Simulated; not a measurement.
Reaction (cleavage of the Sb–Si bond): `CC[SiH2][SbH2]` + H₂Te → `[SbH2][TeH]` + `CC[SiH3]`

Calculated with an electronic-structure code (gas phase, PBE0-D4/def2-TZVP geometries, no zero-point term in ΔE). CBS: MP2 limit from def2 TZ/QZ plus the TZ coupled-cluster correction, frozen cores. Functionals use def2-TZVPP. def2 core potentials past Kr. For Sb, Te outer-core shells are correlated without core-valence functions, which leaves a few kJ/mol of doubt a bond. One conformer a species, not always the lowest.

CCSD(T)/CBS gives -44.4 kJ/mol.

**Question.** Another level gave -38.8 kJ/mol. Which?
A. PBE0/def2-TZVPP
B. CCSD/def2-TZVPP
C. HF/def2-TZVPP
D. B2PLYP/def2-TZVPP

**Answer.** B. CCSD/def2-TZVPP -38.8, PBE0 -44.2, B2PLYP -48.8, HF/def2-TZVPP -58.7 kJ/mol.

Largest T1 diagnostic among the species: 0.012.

The D4 term adds +5.5 kJ/mol with B3LYP and +3.4 kJ/mol with PBE0; it sums over pairs of atoms, weighted by their polarisabilities, and B3LYP, whose exchange is more repulsive, gets the larger term. In def2-TZVPP, CCSD(T) changes the Hartree–Fock value by +21.3 kJ/mol (the triples alone add +1.4 kJ/mol) and MP2 changes it by +16.6 kJ/mol.

B3LYP here is the variant with VWN-RPA as its local correlation; programs differ in this.

CCSD(T)/CBS has its own doubt, a few kJ/mol and more with outer-core shells, so smaller differences from it don't rank the levels.

Wall times of runs on species here (3 to 13 atoms): PBE0-D4/def2-TZVPP single point (4 runs), 0.25 to 2.5 s each; CCSD(T)/def2-TZVPP single point (4 runs), 0.75 s to 2.5 min each. They ran on 2 to 4 threads of Arm Neoverse V2 or Intel Xeon Platinum 8581C (where recorded). Some hosts were shared with other jobs. The program was a development build.
